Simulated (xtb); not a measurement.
xtb input (GFN2-xTB):

```bash
xtb mol.xyz --gfn 2 --sp --chrg -1 --uhf 0
```
mol.xyz:
```
6

Ge    -0.00000000    -0.00000000    -0.00000000
H      0.01334437    -0.02292427     1.72509255
H     -0.01334437     0.02292427    -1.72509255
H      1.59004196     0.02108846    -0.01201945
H     -0.81314366     1.36639026     0.02444761
H     -0.77689830    -1.38747872    -0.01242816
```

End of the output:

```
         :::::::::::::::::::::::::::::::::::::::::::::::::::::
         ::                     SUMMARY                     ::
         :::::::::::::::::::::::::::::::::::::::::::::::::::::
         :: total energy              -4.612653649536 Eh    ::
         :: gradient norm              0.014877237917 Eh/a0 ::
         :: HOMO-LUMO gap              7.238762758089 eV    ::
         ::.................................................::
         :: SCC energy                -4.623348570686 Eh    ::
         :: -> isotropic ES            0.111402151349 Eh    ::
         :: -> anisotropic ES          0.011073926383 Eh    ::
         :: -> anisotropic XC          0.001061700697 Eh    ::
         :: -> dispersion             -0.004520039080 Eh    ::
         :: repulsion energy           0.010694921150 Eh    ::
         :: add. restraining           0.000000000000 Eh    ::
         :: total charge              -1.000000000000 e     ::
         :::::::::::::::::::::::::::::::::::::::::::::::::::::

           -------------------------------------------------
          |                Property Printout                |
           -------------------------------------------------

    * Orbital Energies and Occupations

         #    Occupation            Energy/Eh            Energy/eV
      -------------------------------------------------------------
         1        2.0000           -0.3596585              -9.7868
         2        2.0000           -0.2189434              -5.9578
         3        2.0000           -0.2189434              -5.9578
         4        2.0000           -0.1994237              -5.4266
         5        2.0000           -0.1460982              -3.9755 (HOMO)
         6                          0.1199214               3.2632 (LUMO)
         7                          0.1199214               3.2632
         8                          0.1557271               4.2376
         9                          0.2524728               6.8701
        10                          0.2524728               6.8701
        11                          0.3759480              10.2301
        12                          1.0251675              27.8962
        13                          1.0251675              27.8962
        14                          1.4765791              40.1798
Note: The following floating-point exceptions are signalling: IEEE_DENORMAL
normal termination of xtb
      -------------------------------------------------------------
                  HL-Gap            0.2660196 Eh            7.2388 eV
             Fermi-level           -0.0130884 Eh           -0.3562 eV

     #   Z          covCN         q      C6AA      α(0)
     1  32 Ge       4.255     0.180   167.884    23.250
     2   1 H        0.771    -0.317    26.387     8.090
     3   1 H        0.771    -0.317    26.387     8.090
     4   1 H        0.905    -0.182     9.567     4.839
     5   1 H        0.905    -0.182     9.567     4.839
     6   1 H        0.905    -0.182     9.567     4.839

 Mol. C6AA /au·bohr⁶  :       1052.927005
 Mol. C8AA /au·bohr⁸  :      36858.779623
 Mol. α(0) /au        :         53.946583

Wiberg/Mayer (AO) data.
largest (>0.10) Wiberg bond orders for each atom

 ---------------------------------------------------------------------------
     #   Z sym  total        # sym  WBO       # sym  WBO       # sym  WBO
 ---------------------------------------------------------------------------
     1  32 Ge   3.932 --     4 H    0.803     6 H    0.803     5 H    0.803
                             3 H    0.762     2 H    0.762
     2   1 H    0.900 --     1 Ge   0.762
     3   1 H    0.900 --     1 Ge   0.762
     4   1 H    0.967 --     1 Ge   0.803
     5   1 H    0.967 --     1 Ge   0.803
     6   1 H    0.967 --     1 Ge   0.803
 ---------------------------------------------------------------------------

Topologies differ in total number of bonds
Writing topology from bond orders to xtbtopo.mol

molecular dipole:
                 x           y           z       tot (Debye)
 q only:        0.000      -0.000      -0.000
   full:        0.000      -0.000      -0.000       0.000
molecular quadrupole (traceless):
                xx          xy          yy          xz          yz          zz
 q only:        2.131       0.001       2.130      -0.049       0.085      -4.260
  q+dip:        2.231       0.001       2.230      -0.052       0.089      -4.462
   full:        3.224       0.001       3.223      -0.075       0.129      -6.448

           -------------------------------------------------
          | TOTAL ENERGY               -4.612653649536 Eh   |
          | GRADIENT NORM               0.014877237917 Eh/α |
          | HOMO-LUMO GAP               7.238762758089 eV   |
           -------------------------------------------------

------------------------------------------------------------------------
------------------------------------------------------------------------
 total:
 SCF:
```
